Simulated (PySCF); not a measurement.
An unknown gives this computed stick spectrum. The calculation used PySCF 2.14.0, density-fitted response routines, TDDFT CAM-B3LYP/def2-SVPD, vertical, gas phase, core orbitals frozen in the response. Geometries: GFN2-xTB, one conformer each.

| state | E (eV) | f |
| --- | --- | --- |
| S1 | 6.07 | 0.160 |
| S2 | 6.31 | 0.014 |
| S3 | 6.62 | 0.019 |
| S4 | 6.96 | 0.019 |
| S5 | 7.17 | 0.0027 |
| S6 | 7.30 | 0.0032 |
| S7 | 7.61 | 0.0082 |
| S8 | 7.88 | 0.030 |

Triplets computed (Tamm–Dancoff): 4.10, 6.19, 6.45 eV.

Orbital energies (eV): HOMO-3 -10.80, HOMO-2 -10.51, HOMO-1 -9.63, HOMO -7.88, LUMO 1.14, LUMO+1 1.48, LUMO+2 1.62.

Task: Which structure fits?
A. `[SiH2](O[Si@@H](C)CCl)C`
B. `O([Si@H](C)C#N)[SiH2]C`
C. `C[Si@H]1C=COC1`
D. `C=C([SiH3])CC=O`

Result: C. Its S1 lies at 6.07 eV; the nearest of the others has S1 at 6.76 eV. S1 is HOMO→LUMO (70%), HOMO→LUMO+1 (18%). Löwdin shares by element: HOMO carbon 53% or more, oxygen 26%, silicon 6%; LUMO carbon 39% or more, silicon 21% (atoms not listed hold the other 40%). At the same level the other candidates give, for their lowest levels:
- `C[SiH2]O[Si@@H](C)CCl`: 6.76 eV (f 0.027); 7.31 eV (f 0.005); 7.53 eV (f 0.006); 7.77 eV (f 0.004); 7.82 eV (f 0.004); T1 6.12 eV; HOMO -9.19, LUMO 0.98 eV
- `C[SiH2]O[Si@H](C)C#N`: 7.07 eV (f 0.002); 7.43 eV (f 0.003); 7.49 eV (f 0.008); 7.63 eV (f 0.001); 7.65 eV (f 0.003); T1 6.00 eV; HOMO -10.09, LUMO 0.47 eV
- `C=C([SiH3])CC=O`: 4.42 eV (f 0.000); 6.29 eV (f 0.005); 6.62 eV (f 0.072); 7.01 eV (f 0.139); 7.07 eV (f 0.008); T1 3.85 eV; HOMO -8.83, LUMO 0.07 eV

Timing: 4 timed runs behind this (TDDFT CAM-B3LYP/def2-SVPD; inputs of 14 to 18 atoms) took 33 s to 2.4 min of wall time each, on one thread of various Arm Neoverse and Intel Xeon processors. The hosts were shared, so the times are rough.
